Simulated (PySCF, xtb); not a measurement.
C₄H₁₀Si₂, SMILES C=C[SiH2]/C=C/[SiH3].

xtb 6.7.1 with GFN2-xTB at its own geometry gives an orbital gap of 3.49 eV and a dipole moment of 0.23 D.

Coordinates come from a B3LYP-D3(BJ)/def2-SVP optimisation. The structure was generated by enumeration; whether it is a known compound was not checked. One conformer was computed; it need not be the lowest.

Q: What does PBE/def2-TZVP (PySCF) give? (The exact figures need the calculation; the answer reports its results.)

A: gap 4.66 eV (levels -6.71 and -2.04 eV), dipole 0.78 D.
